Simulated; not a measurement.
Q: Spin polarisation of the 5f12 shell in neutral fermium. Start: [Rn] 5f(up 6, down 6) 7s2; electrons of 5f are moved from spin down to spin up, other shells keep equal spins. Method: non-relativistic Kohn-Sham, r2SCAN, spin-polarised, spherical densities, point nucleus; meta-GGA in the generalised Kohn-Sham scheme; computed with a radial shooting solver on a logarithmic mesh with Libxc functionals. Estimate the energy gained and the exchange splitting at a moment of 2 Bohr magnetons.

A: At moment 2 the spin-polarisation energy is -0.843 eV and the 5f exchange splitting 1.686 eV, that is 0.843 eV per Bohr magneton; E = -I m^2/4 would give I = 0.843 eV.

Time and hardware: of two timed runs behind this, the shorter took 0.38 s of wall time and the longer 0.41 s, on one thread (processor not recorded).
